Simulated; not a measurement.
Computed with an electronic-structure code on PBE0-D4/def2-TZVP structures; ΔE is electronic, products minus reactants. CBS: MP2 limit from def2 TZ/QZ plus the TZ coupled-cluster correction, frozen cores. This one scheme is used for every species. Functionals use def2-TZVPP. B3LYP here is the variant with VWN-RPA as its local correlation; programs differ in this. For Ge outer-core shells are correlated without core-valence functions, which leaves a few kJ/mol of doubt a bond. Scalar relativity is left out up to krypton. One conformer a species, not always the lowest.

`FC#[C][GeH3]` + `CCO` → `CC[O][GeH3]` + `C#CF`  (ligand exchange at a Ge–C bond)

Problem. Is it downhill or uphill in electronic energy at CCSD(T)/CBS, and by how much? (Estimate.)

Solution. Computed: Nearly level: ΔE = -0.1 kcal/mol.

Problem. What do these levels give: r2SCANh-D4, ωB97X-V, B3LYP, r2SCAN0, LC-ωPBE, HF/def2-QZVPP? (An estimate is asked.)

Solution. The calculation gave: r2SCANh-D4 0.1, ωB97X-V -0.6, B3LYP -0.4, r2SCAN0 0.6, LC-ωPBE 0.6, HF/def2-QZVPP -1.3 kcal/mol.

Largest T1 diagnostic among the species: 0.013.

At CCSD(T), def2-SVP lies −1.0 kcal/mol from the extrapolated value and def2-TZVPP +0.3 kcal/mol. In def2-TZVPP, CCSD(T) changes the Hartree–Fock value by +1.2 kcal/mol (the triples alone add +0.1 kcal/mol) and MP2 changes it by +1.3 kcal/mol.

Wall-clock times of runs on species here (4 to 12 atoms): CCSD(T)/def2-SVP single point (4 runs), 2 to 9.5 s each; PBE0-D4/def2-TZVP vibrational analysis (4 runs), 20 s to 2.9 min each. They ran on 2 to 4 threads of various AMD EPYC, Arm Neoverse and Intel Xeon processors (where recorded). Some hosts were shared with other jobs. The program was a development build.
